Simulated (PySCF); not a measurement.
Electrostatic potential from atomic charges

Species: `C=CC(C)(C=C)OC`. Coordinates (GFN2-xTB, Å) and charges (e) from the PBE0/pcSseg-1 density (PySCF):

```
atom       x       y       z  Mulliken      IAO  Hirshfeld  ESP-fitted
  C1  -2.245  -1.186  -0.543   -0.1055  -0.3226    -0.1043     -0.4142
  C2  -1.059  -1.391  -0.003   -0.1521  -0.1317    -0.0398     -0.2729
  C3   0.015  -0.333   0.146   -0.1143  +0.2138    +0.0893     +0.6274
  C4  -0.318   0.535   1.370   -0.1664  -0.4339    -0.1278     -0.5922
  C5   0.109   0.456  -1.139   -0.1598  -0.1459    -0.0386     -0.1653
  C6  -0.316   1.688  -1.346   -0.1122  -0.3254    -0.0970     -0.4140
  O7   1.223  -1.073   0.347   -0.5215  -0.4034    -0.1390     -0.4504
  C8   2.389  -0.305   0.507   -0.0099  -0.2041    -0.0460     -0.0581
  H9  -2.529  -0.227  -0.944   +0.1174  +0.1469    +0.0372     +0.1765
 H10  -2.980  -1.969  -0.606   +0.1187  +0.1548    +0.0473     +0.1904
 H11  -0.772  -2.355   0.389   +0.1049  +0.1599    +0.0452     +0.1719
 H12   0.354   1.387   1.438   +0.1176  +0.1380    +0.0369     +0.1459
 H13  -1.341   0.892   1.300   +0.1232  +0.1488    +0.0416     +0.1686
 H14  -0.221  -0.070   2.269   +0.1257  +0.1517    +0.0423     +0.1721
 H15   0.558  -0.111  -1.945   +0.0968  +0.1523    +0.0445     +0.1441
 H16  -0.226   2.154  -2.313   +0.1191  +0.1541    +0.0479     +0.1719
 H17  -0.773   2.284  -0.575   +0.1126  +0.1444    +0.0451     +0.1732
 H18   2.486   0.453  -0.278   +0.0952  +0.1245    +0.0306     +0.0493
 H19   3.220  -1.005   0.436   +0.1195  +0.1569    +0.0487     +0.1073
 H20   2.423   0.188   1.485   +0.0911  +0.1209    +0.0351     +0.0686
```

Points outside the species (Å): A (8.0, -1.0, 2.2); B (3.7, -2.7, -2.3); C (-0.3, 5.6, 4.1).

Q: Find the potential V = 14.3996 V·Å × Σ q/r of each set of charges at these points.

A: In volts:

```
point  nearest atom  distance (Å)  Mulliken     IAO  Hirshfeld  ESP-fitted
    A           H19          5.10    -0.014  +0.037     +0.017      +0.031
    B           H19          3.25    -0.448  -0.161     -0.042      -0.120
    C           H12          5.03    +0.171  +0.058     +0.017      +0.055
```

Q: How far are the other sets from the ESP-fitted one at these points?

A: Root-mean-square difference: IAO 0.024 V, Hirshfeld 0.051 V, Mulliken 0.203 V. The ESP scheme fits charges at the nuclei, held to the total charge, to the electrostatic potential on points at 1.4 to 2.0 times the van der Waals radii.

Q: What energy would a point charge of +2 e have at B in the field of the ESP charges, leaving out polarisation?

A: -0.240 eV = -23.1 kJ/mol, an attraction.

Isolated species at its GFN2-xTB geometry (one conformer only).

Shape of the structure used: `[CH2:1]=[CH:2][C:3]([CH3:4])([CH:5]=[CH2:6])[O:7][CH3:8]`: C1–C2–C3–C4 80°, C2–C3–C5–C6 106°, C2–C3–O7–C8 180°.

Run time: the PBE0/pcSseg-1 NMR shielding run behind this (20 atoms in its input) needed 32 s (wall time) on one thread (processor not recorded).
